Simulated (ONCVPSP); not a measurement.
# Building the ONCV potential for Xe (Z = 54) (LDA (Perdew-Wang 92), scalar-relativistic).

The input file (ONCVPSP 4.0.1):

```
# ATOM AND REFERENCE CONFIGURATION
# atsym  z   nc   nv     iexc    psfile
  Xe 54.00    9    2  -001012      upf
#
#   n    l    f
    1    0    2.00
    2    0    2.00
    2    1    6.00
    3    0    2.00
    3    1    6.00
    3    2   10.00
    4    0    2.00
    4    1    6.00
    4    2   10.00
    5    0    2.00
    5    1    5.00
#
# PSEUDOPOTENTIAL AND OPTIMIZATION
# lmax
    2
#
#   l,   rc,      ep,       ncon, nbas, qcut
    0    1.55    0.00    3    7    3.90
    1    1.85    0.00    4    9    4.50
    2    1.55    0.33    4    7    7.10
#
# LOCAL POTENTIAL
# lloc, lpopt,  rc(5),   dvloc0
    2    5    1.55    0.00
#
# VANDERBILT-KLEINMAN-BYLANDER PROJECTORs
# l, nproj, debl
    0    2    2.10
    1    2    3.50
    2    0    3.30
#
# MODEL CORE CHARGE
# icmod, fcfact, rcfact
    1    0.65    0.00
#
# LOG DERIVATIVE ANALYSIS
# epsh1, epsh2, depsh
   -3.00    5.00    0.02
#
# OUTPUT GRID
# rlmax, drl
    6.00    0.01
#
# TEST CONFIGURATIONS
# ncnf
    4
# nvcnf
#   n    l    f
    2
    5    0    2.00
    5    1    6.00
#
    2
    5    0    2.00
    5    1    4.00
#
    2
    5    0    2.00
    5    1    3.00
#
    2
    5    0    2.00
    5    1    5.50
#
```

Command:

```bash
oncvpsp.x < Xe.dat > Xe.out
```

Output (shortened: citation, most of the input echo, consistency checks and plot data are left out):

```
[... start of the log left out ...]
    Energy error per electron        Cutoff
         Ha          eV             Ha
         0.01000     0.27211        6.11
         0.00100     0.02721        9.48
         0.00010     0.00272       28.15
         0.00001     0.00027       72.80

Calculating optimized projector #   2

 for l=   1

    Fraction of norm inside rc  0.096962
    Optimizing pswf for qcut=   4.51 a_B^-1,  ecut=  10.16 Ha
    Residual kinetic energy error=  7.55D-03 Ha

    Energy error per electron        Cutoff
         Ha          eV             Ha
         0.01000     0.27211        9.79
         0.00100     0.02721       16.88
         0.00010     0.00272       49.14
         0.00001     0.00027       98.98

   Wellstate for l =  2  n =  6
     eigenvalue =   0.3300
     asymptotic potential =   0.8300
     half-point radius =  6.5257

Calculating optimized projector #   1

 for l=   2

    Fraction of norm inside rc  0.038468
    Optimizing pswf for qcut=   7.09 a_B^-1,  ecut=  25.17 Ha
    Residual kinetic energy error=  1.96D-03 Ha
 ERROR pspot:  first pseudo wave function has node,          program will stop
 ERROR pspot: try changing psp parameters for this l
```

The run stopped because the optimised pseudo-wave of the first projector has a node, so the radial equation cannot be inverted for a potential.

The run took about 0.83 s on one core of a shared server CPU.
